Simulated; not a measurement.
CH₆InNSi. Total charge 0; spin multiplicity 1. In: def2 effective core potential. The bonds changed during the relaxation, so this is another structure than the one it started from.

| atom | x (Å) | y (Å) | z (Å) |
| --- | --- | --- | --- |
| Si1 | 1.129 | 0.569 | -0.205 |
| C2 | -0.733 | 0.352 | -0.283 |
| N3 | -1.049 | -0.940 | 0.295 |
| In4 | -0.117 | -2.102 | 1.782 |
| H5 | 1.589 | 1.972 | -0.398 |
| H6 | 1.810 | -0.314 | -1.188 |
| H7 | 1.570 | 0.124 | 1.159 |
| H8 | -1.027 | 0.422 | -1.341 |
| H9 | -1.944 | -1.281 | -0.040 |
| H10 | -1.228 | 1.198 | 0.220 |

(1) List the harmonic frequencies (cm⁻¹, unscaled) at PBE0-D4/def2-TZVP. (An estimate is asked.)

(2) Is this a minimum?

(3) Give the ideal-gas thermochemistry at 298.15 K and 1 bar (rigid rotor, harmonic oscillator; point group C1, symmetry number 1).

Answers

(1) The program gave: 76, 95, 184, 239, 371, 446, 517, 601, 738, 849, 924, 939, 940, 1103, 1161, 1206, 1356, 1466, 2142, 2213, 2226, 2957, 3001, 3521.

(2) Yes, all 24 modes are real.

(3) Zero-point energy 175.1 kJ/mol; H(298) − E = 195.4 kJ/mol; entropy 354.8 J/(mol·K), of which translation 173.3, rotation 116.4, vibration 65.1; G(298) − E = 89.6 kJ/mol. Modes under 100 cm⁻¹ are hindered rotations or soft bends, so the harmonic entropy is rough.

Wall times of runs on this molecule (10 atoms): PBE0-D4/def2-TZVP relaxation, 97 s; PBE0-D4/def2-TZVP vibrational analysis, 2.5 min. They ran on 4 threads of Arm Neoverse V1. The hosts were shared with other jobs. The program was a development build.
